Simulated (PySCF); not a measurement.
**Correlation energy of Pm⁴³⁺ (promethium, charge +43)**

[Ar], closed-shell 1S. Calculation: PySCF 2.14, in an uncontracted even-tempered set (16 s from 8.8 bohr⁻², ratio 2.5; 10 p from 11 bohr⁻², ratio 2.5; 4 d from 50 bohr⁻², ratio 2.7; 4 f from 74 bohr⁻², ratio 2.7); no relativity, point nucleus. Frozen: 1s2; 16 electrons correlated; the 17 highest virtual orbitals of each spin left out.

```tsv
level	correlation energy (mhartree)
CCSD	-626.62
(T)	-1.03
CCSD(T)	-627.65
```

Diagnostics: T1 = 0.00026, D1 = 0.0006, largest double amplitude 0.014.

**Question.** Is a single reference adequate?

**Answer.** Yes, within this model without spin-orbit coupling: T1 lies below 0.03 and no double amplitude reaches 0.07.

At this charge a non-relativistic calculation is a model, useful for the Z dependence of the correlation energy.
